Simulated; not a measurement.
Born–Oppenheimer molecular dynamics of FGe$_{2}$H$_{5}$ (8 atoms, charge 0, multiplicity 1). It goes on from the last frame of an earlier run, with new velocities.

The calculation used RKS B3LYP/def2-SVP.

| Item | Value |
| --- | --- |
| ensemble | NVE (velocity Verlet) |
| time step | 0.5 fs |
| steps asked | 150 |
| starting velocities drawn for | 200 K |
| masses | H 3.016 u |
| seed | 987581 |

First frame:

```xyz
8
Properties=species:S:1:pos:R:3
Ge -0.016 -0.087 0.026
F 0.475 -0.242 1.700
H 1.222 0.234 -0.679
H -1.115 0.991 -0.002
Ge -1.090 -2.107 -0.711
H -2.388 -2.339 0.013
H -1.196 -1.984 -2.213
H -0.199 -3.351 -0.271
```

Q: What does the run give?

A: All steps were run.

```yaml
steps_done: 150
time_covered: 75 fs
mean_temperature_over_the_second_half: 195 K
spread_of_the_potential_energy_over_the_second_half: 5.3 meV per atom
mean_potential_energy_of_the_second_half_above_the_start: 0.4 meV per atom
```

The conserved energy stayed within 0.039 meV per atom of its start (net change 0.0096 meV per atom), so the integration is sound. A run of 0.075 ps of so small a system gives no equilibrium averages.

Q: What happens to the structure?

A: The same pairs are bonded in the first frame and the last. Pairs count as bonded within 1.25 times the sum of covalent radii (0.12 Å more for H–H). This is one draw of velocities; another would differ in detail.

Q: How do temperature and energy run in time?

A: 
| time (fs) | T (K) | potential energy less start (eV) | conserved less start (meV/atom) |
| --- | --- | --- | --- |
| 0 | 200 | 0.000 | 0.00 |
| 3.5 | 123 | 0.060 | 0.04 |
| 7 | 257 | -0.044 | -0.02 |
| 10.5 | 267 | -0.052 | -0.01 |
| 14 | 187 | 0.010 | 0.02 |
| 17.5 | 213 | -0.010 | 0.01 |
| 21 | 308 | -0.084 | 0.00 |
| 24.5 | 336 | -0.106 | -0.02 |
| 28 | 214 | -0.011 | 0.01 |
| 31.5 | 165 | 0.028 | 0.02 |
| 35 | 259 | -0.046 | -0.03 |
| 38.5 | 207 | -0.005 | 0.00 |
| 42 | 126 | 0.058 | 0.02 |
| 45.5 | 157 | 0.034 | 0.01 |
| 49 | 252 | -0.040 | 0.00 |
| 52.5 | 303 | -0.080 | -0.02 |
| 56 | 207 | -0.005 | 0.01 |
| 59.5 | 186 | 0.011 | 0.01 |
| 63 | 255 | -0.043 | -0.02 |
| 66.5 | 187 | 0.010 | 0.01 |
| 70 | 122 | 0.061 | 0.02 |
| 73.5 | 150 | 0.039 | 0.01 |

The run took 5.1 min on 2 threads of Arm Neoverse V2, on a shared host, peak memory 0.24 GiB.
